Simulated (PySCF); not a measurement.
Isomers of C11H12.

All values: PBE0/pcSseg-1 (PySCF) at GFN2-xTB geometries, gas phase, one conformer each.

Question: Rank by HOMO–LUMO gap, highest first.
A. `C#C[C@@]1(C#CC)[C@@H]2CC[C@H]1C2`
B. `[CH3:1][C:2]1=[CH:3][c:4]2[cH:5][cH:6][cH:7][cH:8][c:9]2[CH2:10][CH2:11]1` with C2–C3–C4–C5 164°, C8–C9–C10–C11 -147°, C9–C10–C11–C2 -50°, C1–C2–C11–C10 -149° (1,2-dihydro-3-methylnaphthalene)
C. `[CH2:1]=[C:2]1[CH2:3][CH2:4][C@H:5]1[c:6]1[cH:7][cH:8][cH:9][cH:10][cH:11]1` with C4–C5–C6–C7 -118°
D. `[CH2:1]=[CH:2][c:3]1[cH:4][cH:5][cH:6][c:7]2[c:8]1[C@@H:9]([CH3:10])[CH2:11]2` with C1–C2–C3–C4 16°
E. `[CH:1]#[C:2][c:3]1[c:4]([CH3:5])[cH:6][cH:7][cH:8][c:9]1[CH2:10][CH3:11]` with C8–C9–C10–C11 92°
F. `C=CC#C/C=C\C#CC(C)C`

Answer: A (7.96 eV), C (6.67 eV), E (5.82 eV), D (5.52 eV), B (5.38 eV), F (4.40 eV).

Question: Rank by the highest Hirshfeld charge on any atom, highest value first.
A. `[CH2:1]=[CH:2][C@@H:3]([CH3:4])[c:5]1[cH:6][cH:7][cH:8][c:9]2[c:10]1[CH2:11]2` with C1–C2–C3–C4 120°, C2–C3–C5–C6 153°
B. `C#C[C@@]1(C#CC)[C@@H]2CC[C@H]1C2`
C. `C=CC#C/C=C\C#CC(C)C`

Answer: B (+0.089 e), C (+0.060 e), A (+0.050 e).

Question: Rank by dipole moment, lowest first.
A. `C(C(C)C)#C/C=C/C#CC=C`
B. `[CH2:1]=[CH:2][C@@H:3]1[CH2:4][CH2:5][c:6]2[cH:7][cH:8][cH:9][cH:10][c:11]21` with C1–C2–C3–C4 -119°, C2–C3–C4–C5 -149°, C3–C4–C5–C6 27°, C4–C5–C6–C7 164°, C2–C3–C11–C10 -41°
C. `C=CC#C/C=C\C#CC(C)C`
D. `[CH2:1]=[CH:2][CH2:3][C@@:4]12[CH:5]=[CH:6][C@H:7]3[CH:8]=[CH:9][C@@H:10]1[C@@H:11]23` with C1–C2–C3–C4 124°, C2–C3–C4–C5 -63°, C3–C4–C5–C6 -152°, C5–C6–C7–C8 -91°, C6–C7–C8–C9 91°, C8–C9–C10–C11 7°
E. `[CH:1]#[C:2][c:3]1[cH:4][c:5]([CH3:6])[cH:7][cH:8][c:9]1[CH2:10][CH3:11]` with C8–C9–C10–C11 98°

Answer: D (0.26 D), B (0.52 D), E (0.70 D), A (0.88 D), C (1.13 D).

All values together:

```csv
SMILES,μ (D),HOMO (eV),LUMO (eV),lowest IAO charge (e),highest IAO charge (e),lowest Hirshfeld charge (e),highest Hirshfeld charge (e)
C=CC#C/C=C/C#CC(C)C,0.88,-6.12,-1.82,-0.409 (C),+0.174 (H),-0.112 (C),+0.060 (H)
CC1=Cc2ccccc2CC1,1.07,-6.06,-0.68,-0.423 (C),+0.150 (H),-0.116 (C),+0.048 (H)
C#C[C@@]1(C#CC)[C@@H]2CC[C@H]1C2,1.01,-7.09,0.87,-0.435 (C),+0.199 (H),-0.120 (C),+0.089 (H)
C=C[C@@H](C)c1cccc2c1C2,0.35,-6.81,-0.26,-0.410 (C),+0.155 (H),-0.117 (C),+0.050 (H)
C=Cc1cccc2c1[C@@H](C)C2,0.62,-6.54,-1.03,-0.417 (C),+0.155 (H),-0.119 (C),+0.050 (H)
C=CC#C/C=C\C#CC(C)C,1.13,-6.16,-1.76,-0.409 (C),+0.172 (H),-0.112 (C),+0.060 (H)
C#Cc1c(C)cccc1CC,0.17,-6.71,-0.89,-0.426 (C),+0.202 (H),-0.119 (C),+0.092 (H)
C=C1CC[C@H]1c1ccccc1,0.49,-6.85,-0.18,-0.345 (C),+0.153 (H),-0.117 (C),+0.049 (H)
C=CC[C@@]12C=C[C@H]3C=C[C@@H]1[C@H]32,0.26,-6.42,0.01,-0.327 (C),+0.156 (H),-0.106 (C),+0.050 (H)
C=CC1=C[C@@H]2C(C(=C)C)=C[C@H]12,0.37,-6.29,-1.08,-0.425 (C),+0.155 (H),-0.116 (C),+0.050 (H)
C=C[C@@H]1CCc2ccccc21,0.52,-6.81,-0.18,-0.326 (C),+0.153 (H),-0.106 (C),+0.048 (H)
C#Cc1cc(C)ccc1CC,0.70,-6.65,-0.91,-0.425 (C),+0.202 (H),-0.119 (C),+0.091 (H)
```

Conformers: `[CH3:1][C:2]1=[CH:3][c:4]2[cH:5][cH:6][cH:7][cH:8][c:9]2[CH2:10][CH2:11]1` with C2–C3–C4–C5 164°, C8–C9–C10–C11 -147°, C9–C10–C11–C2 -50°, C1–C2–C11–C10 -149°; `[CH2:1]=[CH:2][C@@H:3]([CH3:4])[c:5]1[cH:6][cH:7][cH:8][c:9]2[c:10]1[CH2:11]2` with C1–C2–C3–C4 120°, C2–C3–C5–C6 153°; `[CH2:1]=[CH:2][c:3]1[cH:4][cH:5][cH:6][c:7]2[c:8]1[C@@H:9]([CH3:10])[CH2:11]2` with C1–C2–C3–C4 16°; `[CH:1]#[C:2][c:3]1[c:4]([CH3:5])[cH:6][cH:7][cH:8][c:9]1[CH2:10][CH3:11]` with C8–C9–C10–C11 92°; `[CH2:1]=[C:2]1[CH2:3][CH2:4][C@H:5]1[c:6]1[cH:7][cH:8][cH:9][cH:10][cH:11]1` with C4–C5–C6–C7 -118°; `[CH2:1]=[CH:2][CH2:3][C@@:4]12[CH:5]=[CH:6][C@H:7]3[CH:8]=[CH:9][C@@H:10]1[C@@H:11]23` with C1–C2–C3–C4 124°, C2–C3–C4–C5 -63°, C3–C4–C5–C6 -152°, C5–C6–C7–C8 -91°, C6–C7–C8–C9 91°, C8–C9–C10–C11 7°; `[CH2:1]=[CH:2][C:3]1=[CH:4][C@@H:5]2[C:6]([C:7](=[CH2:8])[CH3:9])=[CH:10][C@H:11]12` with C1–C2–C3–C4 177°, C5–C6–C7–C8 -2°; `[CH2:1]=[CH:2][C@@H:3]1[CH2:4][CH2:5][c:6]2[cH:7][cH:8][cH:9][cH:10][c:11]21` with C1–C2–C3–C4 -119°, C2–C3–C4–C5 -149°, C3–C4–C5–C6 27°, C4–C5–C6–C7 164°, C2–C3–C11–C10 -41°; `[CH:1]#[C:2][c:3]1[cH:4][c:5]([CH3:6])[cH:7][cH:8][c:9]1[CH2:10][CH3:11]` with C8–C9–C10–C11 98°.

Timing: 12 timed runs behind this (PBE0/pcSseg-1 NMR shielding; inputs of 23 atoms) needed 42 s to 3.6 min of wall time each (median 53 s), on one thread of various Arm Neoverse and Intel Xeon processors (where recorded). Some hosts were shared with other jobs.
